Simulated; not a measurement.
Reactions of C$_{3}$H$_{9}$NSi (`CN=C(C)[SiH3]`).

Calculated with an electronic-structure code (gas phase, PBE0-D4/def2-TZVP geometries, no zero-point term in ΔE). CBS: MP2 limit from def2 TZ/QZ plus the TZ coupled-cluster correction, frozen cores. This one scheme is used for every species. Double bonds are as drawn, so ΔE can hold a change between cis and trans. Functionals use def2-TZVPP. def2 core potentials past Kr. For Sb outer-core shells are correlated without core-valence functions, which leaves a few kJ/mol of doubt a bond. Each species was taken in one conformer, which may not be the lowest.

```csv
reaction,MP2/CBS(def2) (kcal/mol),ωB97M-V (kcal/mol),CCSD(T)/CBS(def2) (kcal/mol)
`C/N=C(\C)[SiH3]` + H₂ → `C/C=N/C` + SiH₄,-9.4,-11.6,-10.9
`C/N=C(\C)[SiH3]` + `[NH2][SbH2]` → `[NH2][SbH][SiH3]` + `C/C=N/C`,-14.0,-12.5,-13.6
`C/N=C(\C)[SiH3]` + `CN[SiH3]` → `CN([SiH3])[SiH3]` + `C/C=N/C`,-19.9,-19.1,-19.2
`C/N=C(\C)[SiH3]` + `CB(N)O` → `COB(C)N` + `C/N=C\[SiH3]`,19.5,16.9,17.6
```

Largest T1 diagnostic: 0.014, for `[NH2][SbH][SiH3]`.

Wall-clock times of runs on species here: PBE0-D4/def2-TZVP vibrational analysis (9 runs), 0.15 s to 4.4 min each. They ran on 2 to 4 threads of various Arm Neoverse and Intel Xeon processors (where recorded). Some shared hosts; development build.
